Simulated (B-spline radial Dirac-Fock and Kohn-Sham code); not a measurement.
## Core and valence levels of Lr⁸³⁺

System: the Lr⁸³⁺ ion, configuration 1s2 2s2 2p6 3s2 3p6 3d2; nuclear rms radius 5.9465 fm (A = 266).

Calculated with a radial B-spline solver, using relaxed Dirac-Fock hole states (ΔSCF) with Breit and QED corrections and a finite nucleus. The model has no electron correlation. Energies are counted from the vacuum level.

All terms are in eV, carry their sign (relaxation lowers the binding energy) and add up to the binding energy; ⟨r⟩ is the mean radius of the orbital in the initial state.

```
subshell  −ε (Koopmans)  relaxation    Gaunt  retardation      QED  binding energy  ⟨r⟩ (bohr)
      1s       161765.7      -50.47  -795.97        77.46  -386.64        160610.1       0.011
      2s        37687.2      -12.66  -103.02         8.21   -70.41         37509.3       0.047
   2p1/2        36770.2      -17.24  -166.08        11.61   -10.55         36587.9       0.037
   2p3/2        29842.5      -11.58   -95.02        23.59   -10.67         29748.8       0.049
      3s        14568.3       -1.72   -25.82         2.68   -18.16         14525.2       0.118
   3p1/2        14187.5       -2.29   -40.62         3.11    -3.55         14144.1       0.110
   3p3/2        12351.3       -1.47   -24.07         6.81    -3.66         12328.9       0.127
      3d        11707.8       -1.96   -13.62         2.68     0.14         11695.1       0.113
```

For the deepest level, K (1s), the Breit terms make up -0.447 % of the binding energy, QED -0.241 % and orbital relaxation -0.031 %.

Spin-orbit splittings: 2p 6839.1 eV, 3p 1815.2 eV.

Going to the tabulated ground configuration of the next ion removes an electron from M4,5 (3d), computed at 11695.1 eV. NIST lists 11910 ± 190 eV as the ionisation energy of this species (theoretical), +214.91 eV from the computed value. Where a p, d or f shell is open in either ion the computed value averages over both j values and all terms, while the table refers to the lowest levels; that difference holds spin-orbit splitting (largest in heavy or highly charged ions), term energies where several electrons share open shells, and correlation, and it can reach 10 % or more.
